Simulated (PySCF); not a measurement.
## Excitation energy of Rn⁺ by level of theory

Rn⁺ [Xe] 4f14 5d10 6s2 6p5 (2P) → Rn⁺ [Xe] 4f14 5d10 6s2 6p4 6d1 (high-spin determinant), as a difference of total energies. Calculation: PySCF 2.14, in x2c-TZVPPall with one added diffuse shell each of s, p, d, f type (12s8p7d4f, 99 functions); scalar relativity by spin-free X2C-1e. Correlated levels: valence: [Xe] 4f14 5d10 frozen; valence and next inner shell: [Kr] 4d10 4f14 frozen. The calculations carry no spin-orbit coupling.

```json
{"method": "UHF", "excitation energy (cm⁻¹)": "87973"}
{"method": "LDA", "excitation energy (cm⁻¹)": "92562"}
{"method": "PBE", "excitation energy (cm⁻¹)": "89731"}
{"method": "PBE0", "excitation energy (cm⁻¹)": "90811"}
{"method": "r2SCAN", "excitation energy (cm⁻¹)": "91130"}
{"method": "M06", "excitation energy (cm⁻¹)": "90147"}
{"method": "B97-3", "excitation energy (cm⁻¹)": "92090"}
{"method": "M06-L", "excitation energy (cm⁻¹)": "91306"}
{"method": "MP2 (valence)", "excitation energy (cm⁻¹)": "91546"}
{"method": "SCS-MP2 (valence)", "excitation energy (cm⁻¹)": "92287"}
{"method": "MP2 (valence and next inner shell)", "excitation energy (cm⁻¹)": "93125"}
{"method": "SCS-MP2 (valence and next inner shell)", "excitation energy (cm⁻¹)": "93284"}
```

Spin-orbit coupling is strong in these open shells (close to jj coupling). The scalar numbers leave it out and a first-order estimate fails, so it can dominate the gap to the real levels.

The promoted electron is Rydberg-like, and one or two diffuse shells describe it only roughly, which tends to raise the upper state.

One determinant can mix LS terms or lose the atom's symmetry, so its energy needn't be that of a pure term.
